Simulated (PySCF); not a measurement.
Rows and methods have been separated. Pair them.

Compound: TiMe2Cl2, C2H6Cl2Ti (singlet state).
Cartesian coordinates in Å at the PBE0-D3(BJ)/def2-SVP level; atoms count from 1:
```xyz
11
C2H6Cl2Ti angstrom
Ti    -0.6715    0.0015   -0.4888
C     -0.5814   -0.0518    1.5343
H     -1.6048    0.0189    1.9402
H      0.0165    0.8089    1.8786
H     -0.1139   -0.9974    1.8546
C      1.2777    0.0315   -1.0283
H      1.3422   -0.0359   -2.1271
H      1.7773   -0.8380   -0.5693
H      1.7350    0.9710   -0.6772
Cl    -1.5840    1.8995   -1.0883
Cl    -1.4951   -1.8936   -1.1979
```

The closed-shell ground state was solved 3 times with PySCF (density fitting, gas phase), always in the pcSseg-1 (pcSseg-2 on Ti) basis (185 functions), with these functionals: B3LYP, PBE and PBE0.

```csv
row,total energy (Eh),HOMO (eV),LUMO (eV),dipole (D)
P,-1849.8549,-8.28,-2.82,1.98
Q,-1849.1831,-8.57,-2.58,2.05
R,-1849.0997,-7.05,-3.69,1.81
```

Which functional belongs to which row?

P = B3LYP, Q = PBE0, R = PBE. By rising HOMO–LUMO gap: PBE (GGA) 3.36 eV; B3LYP (global hybrid, 20 % exact exchange) 5.46 eV; PBE0 (global hybrid, 25 % exact exchange) 5.99 eV. Total energies of different functionals aren't bounds to one another; each is stationary for its own functional.

Wall time of the runs with 11 atoms in the input: B3LYP/pcSseg-1 Ti:pcSseg-2 NMR shielding, 38 s; PBE/pcSseg-1 Ti:pcSseg-2 NMR shielding, 48 s; PBE0/pcSseg-1 Ti:pcSseg-2 NMR shielding, 54 s. They ran on one thread of Arm Neoverse N1. This isn't a like-for-like benchmark. The hosts were shared, so the times are rough.
